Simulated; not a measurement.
System: C5H10N (charge 0, doublet). It need not be the lowest isomer of its formula. SMILES: C1CC([NH])CC1
Structure (B3LYP-D3(BJ)/def2-TZVP minimum search):
```xyz
16

C     -1.5866     0.3758     0.1232
C     -1.2011    -1.0802    -0.2538
C      0.3261    -1.0737    -0.4482
C      0.8119     0.1047     0.4260
C     -0.2682     1.1707     0.1329
N      2.1524     0.5258     0.1706
H     -2.0513     0.4024     1.1096
H     -2.3046     0.8072    -0.5746
H     -1.4771    -1.7660     0.5482
H     -1.7137    -1.4242    -1.1523
H      0.5820    -0.8605    -1.4906
H      0.8026    -2.0152    -0.1775
H      0.7373    -0.1878     1.4796
H     -0.2563     1.9837     0.8578
H     -0.0703     1.6027    -0.8529
H      2.1918     0.7931    -0.8214
```
Charge 0, spin multiplicity 2.

Property: atomisation energy (electronic, to ground-state atoms), in kJ/mol. Correlated levels leave the core frozen unless marked. Open shells are spin-unrestricted. Spin-orbit coupling is left out. Non-relativistic unless marked X2C. The coupled-cluster limit lacks core correlation, which all-electron functionals hold. Basis-set limits of correlation are two-point, X^-3; Hartree-Fock from the larger set. [CCSD(T)-MP2]/basis is that difference in the basis named.

```tsv
level	program	atomisation energy (kJ/mol)
BLYP-D4/def2-TZVPD	unnamed code + dftd4	6365.8
revPBE-D4/def2-TZVPD	unnamed code + dftd4	6400.2
r2SCAN/def2-TZVPD	unnamed code	___
BHLYP-D4/def2-TZVPD	unnamed code + dftd4	6228.2
CAM-B3LYP-D3(BJ)/def2-TZVPD	unnamed code + dftd3	6414.6
RPA@PBE/cc-pVQZ	unnamed code	6049.1
SCS-MP2/cc-pVDZ	unnamed code	5944.2
X2C-CCSD(T)/cc-pVTZ-DK	unnamed code	___
RI-MP2/CBS(cc-pVTZ,cc-pVQZ)+[CCSD(T)-MP2]/cc-pVTZ	unnamed code	___
```

### Question
Fill in the missing entries.

### Answer

- r2SCAN/def2-TZVPD, atomisation energy (kJ/mol): 6389.5
- X2C-CCSD(T)/cc-pVTZ-DK, atomisation energy (kJ/mol): 6215.5
- RI-MP2/CBS(cc-pVTZ,cc-pVQZ)+[CCSD(T)-MP2]/cc-pVTZ, atomisation energy (kJ/mol): 6372.2
